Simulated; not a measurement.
Values are calculated unless marked as measured or tabulated.
Species: B+. Configuration: [He] 2s2. Code: a radial shooting solver on a logarithmic mesh with Libxc functionals. Model: scalar-relativistic Kohn-Sham, PBE, spin-polarised, spherical densities, finite nucleus; Fermi nuclear charge, rms radius 2.406 fm.

X-ray form factor f0, the Fourier transform of the density (f0(0) = 4):

sin(theta)/lambda (1/angstrom),f0 (electrons)
0.05,3.861
0.1,3.499
0.15,3.038
0.2,2.594
0.25,2.235
0.3,1.974
0.4,1.674
0.5,1.519
0.6,1.398
0.8,1.150
1,0.905
1.25,0.649
1.5,0.461
2,0.237

Time and hardware: the calculation behind this needed 0.04 s of wall time on one thread (processor not recorded).
